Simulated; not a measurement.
Geometry (Å), basis 6-31G*:
```xyz
4

F     -1.05857    -0.21561     0.02077
C      0.00212     0.41286    -0.01272
F      1.05629    -0.22733    -0.00713
H      0.00776     1.50929    -0.04648
```

Output of a run of the program:

```
WARN dft: RAYON_NUM_THREADS=1 ignored (pool sized by the plan → 1); use --threads N
Functional definition: HF
integrals: 0.01 GiB planned
430 factors; integrals over basis functions are off by at most 7.8e-4 eV
mean field: 0.08 GiB planned
mean field evaluation 1: about -6443.8963 eV, gradient 5.0e1 eV
mean field evaluation 2: about -6443.9052 eV, gradient 5.0e1 eV
mean field evaluation 4: about -6447.9636 eV, gradient 2.2e0 eV
mean field evaluation 8: about -6447.9841 eV, gradient 9.1e-2 eV
mean field evaluation 16: about -6447.9676 eV, gradient 4.0e-1 eV
mean field -6447.98419692 eV, -236.9590486361 hartree, gradient 7.1e-6 eV, S^2 0.000000; 0 other end points of the search recorded, 0 dependent functions left out
3 core orbitals not correlated
reference -6447.98419692 eV, -236.9590486361 hartree; 9, 9 occupied and 35, 35 virtual orbitals, 430 factors
second order -12.27510007 eV of doubles, -0.00000000 eV of singles
coupled cluster: 0.08 GiB planned
cycle   1  -12.04155376 eV  change    2.3e-1 eV  update   1.1e-1
cycle   2  -12.41828279 eV  change   -3.8e-1 eV  update   3.0e-2
cycle   3  -12.50916855 eV  change   -9.1e-2 eV  update   1.8e-2
cycle   4  -12.49918577 eV  change    1.0e-2 eV  update   4.0e-3
cycle   5  -12.49688204 eV  change    2.3e-3 eV  update   1.2e-3
cycle   6  -12.49719728 eV  change   -3.2e-4 eV  update   2.7e-4
cycle   7  -12.49696438 eV  change    2.3e-4 eV  update   7.1e-5
cycle   8  -12.49695295 eV  change    1.1e-5 eV  update   2.0e-5
perturbative correction -0.33996189 eV, -0.0124933691 hartree
Total energy: -6460.82111176 eV, -237.4307965554 hartree
```

**Question.** Write an input that produces this run.

**Answer.** One answer among several that fit: 
Input:
```yaml
crystal:
  periodic: [false, false, false]
  atoms:
    - {symbol: F, position_ang: [-1.05857075, -0.21560565, 0.02076994]}
    - {symbol: C, position_ang: [0.00212202, 0.41286249, -0.01271567]}
    - {symbol: F, position_ang: [1.05629413, -0.22733482, -0.00712790]}
    - {symbol: H, position_ang: [0.00775742, 1.50928936, -0.04648432]}
basis:
  gaussian:
    orbitals: 6-31G*
total_charge: 1
magnetization: {spin_polarized: false}
correlation: {method: ccsd_t, electrons: outside_noble_gas}
```
